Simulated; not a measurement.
Am XX, 76 electrons, occupied as [Kr] 4d10 4f14 5s2 5p5.5 5d8 6s0.5 (fractional occupations, a model configuration).

Method: Dirac Kohn-Sham, PBE, spin-unpolarised, spherical densities, point nucleus; open shells fill j = l - 1/2 first; computed with a radial shooting solver on a logarithmic mesh with Libxc functionals.

Energy parts (hartree):
part                       energy
total                 -30401.7237
kinetic                38059.0350
electron-nucleus      -78093.4012
Hartree                10125.3511
exchange-correlation    -492.7086

Orbitals (lengths in bohr, moments of r in powers of bohr):
orbital,occ.,eigenvalue (hartree),<r>
1s1/2,2,-4621.067,0.01299
2s1/2,2,-885.7084,0.05371
2p1/2,2,-855.1238,0.04332
2p3/2,4,-689.7767,0.05398
3s1/2,2,-236.9046,0.1400
3p1/2,2,-223.0722,0.1314
3p3/2,4,-184.6235,0.1505
3d3/2,4,-163.1410,0.1295
3d5/2,6,-155.4908,0.1351
4s1/2,2,-72.22764,0.3030
4p1/2,2,-65.94656,0.3008
4p3/2,4,-55.70727,0.3378
4d3/2,4,-45.83517,0.3328
4d5/2,6,-43.96743,0.3436
4f5/2,6,-30.99160,0.3284
4f7/2,8,-30.48726,0.3336
5s1/2,2,-26.92266,0.6124
5p1/2,2,-24.36503,0.6304
5p3/2,3.5,-21.63441,0.6971
5d3/2,4,-17.77735,0.7449
5d5/2,4,-17.32162,0.7640
6s1/2,0.5,-13.46925,1.116

The highest occupied level is 6s1/2 at -366.52 eV. Summed over all electrons, <r^2> = 13.91 bohr^2, which gives a Langevin (diamagnetic) susceptibility term of -11 x 10^-6 cm^3/mol. The density falls to 0.001 e/bohr^3 at r = 1.93 bohr.

Run on one thread of a shared host, so times are rough (Arm Neoverse N1): 0.24 s of CPU time, 0.24 s wall, 15 iterations on 2476 mesh points.
